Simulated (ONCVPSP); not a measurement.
## Pseudopotential generation for vanadium (V): ONCV, PBEsol, scalar-relativistic.

- Element: vanadium (V)
- Generator: ONCVPSP 4.0.1
- Type: optimised norm-conserving Vanderbilt (ONCV)
- Functional: PBEsol
- Relativity: scalar-relativistic
- Frozen core: [Ar]
- Valence charge: 5
- Reference configuration: 3d3 4s1.5 (charge +0.5)
- Partial waves: 4s: rc 2.30 bohr, ncon 4, nbas 8, qcut 3 1/bohr, 2 projectors, debl 3.8 Ha; p scattering state at 0.17 Ha: rc 1.75 bohr, ncon 4, nbas 8, qcut 5.7 1/bohr, 2 projectors, debl 1.2 Ha; 3d: rc 1.50 bohr, ncon 3, nbas 8, qcut 8.5 1/bohr, 2 projectors, debl 2.6 Ha
- Local potential: polynomial inside 1.40 bohr (lpopt 3, dvloc0 4 Ha)
- Core correction: polynomial model core, fcfact 0.2

All-electron outer shells of the reference configuration (PBEsol, scalar-relativistic, ld1.x):

| shell | level (eV) | outermost node (bohr) | outermost maximum (bohr) |
| --- | --- | --- | --- |
| 3p | -47.58 | 0.35 | 0.84 |
| 3d | -8.76 | – | 0.90 |
| 4s | -7.72 | 1.17 | 2.69 |

(1) Does this generation succeed?

Results:

(1) No. ONCVPSP 4.0.1 stopped with "optimize: ERROR ps0norm > uunorm, code will stop": the continuity conditions at rc already need more norm inside rc than the all-electron wave has, so norm conservation cannot be met. It happened in the p channel.

Time and hardware: the ONCVPSP run behind this lasted 0.71 s of wall time on one thread (processor not recorded). Command: `oncvpsp.x < V.dat > V.out`.
